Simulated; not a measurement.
Input (BHLYP/def2-TZVPD):

Input:
```yaml
crystal:
  periodic: [false, false, false]
  atoms:
    - {symbol: B, position_ang: [0.06491544, -0.21498043, 0.25707852]}
    - {symbol: F, position_ang: [1.22275782, -0.93661742, 0.43030786]}
    - {symbol: F, position_ang: [-0.78669751, -0.50748319, 1.29658072]}
    - {symbol: S, position_ang: [-0.26557000, 0.87948797, -1.05171187]}
basis:
  gaussian:
    orbitals: def2-TZVPD
hamiltonian:
  xc: {name: BHLYP}
total_charge: -1
output: {forces: true}
```

Output:

```
Functional definition: BHLYP
integrals: 0.07 GiB planned
990 factors; their error is unknown
mean field: 0.67 GiB planned
mean field evaluation 1: about -16950.3647 eV, gradient 2.3e1 eV
mean field evaluation 2: about -16950.3182 eV, gradient 2.5e1 eV
mean field evaluation 4: about -16951.8714 eV, gradient 6.5e-1 eV
mean field evaluation 8: about -16951.9689 eV, gradient 3.0e-2 eV
mean field evaluation 16: about -16951.9689 eV, gradient 1.4e-5 eV
mean field -16951.96890579 eV, -622.9733668305 hartree, gradient 1.4e-5 eV, S^2 0.000000; 0 other end points of the search recorded, 0 dependent functions left out
the calculation of the forces begins
reference -16951.96906607 eV, -622.9733727206 hartree; 20, 20 occupied and 143, 143 virtual orbitals, 990 factors
Total energy: -16951.96906607 eV, -622.9733727206 hartree
Atom 0 at     0.064915    -0.214980     0.257079 Å, force     0.111487    -0.369211     0.441511 eV/Å
Atom 1 at     1.222758    -0.936617     0.430308 Å, force    -0.609999     0.369517    -0.076140 eV/Å
Atom 2 at    -0.786698    -0.507483     1.296581 Å, force     0.455553     0.141961    -0.535498 eV/Å
Atom 3 at    -0.265570     0.879488    -1.051712 Å, force     0.042959    -0.142267     0.170126 eV/Å
Dipole moment:     0.111093    -0.367907     0.439952 e Å
```

It need not be the lowest isomer of its formula. Whether it binds its extra electron was not tested at this geometry.
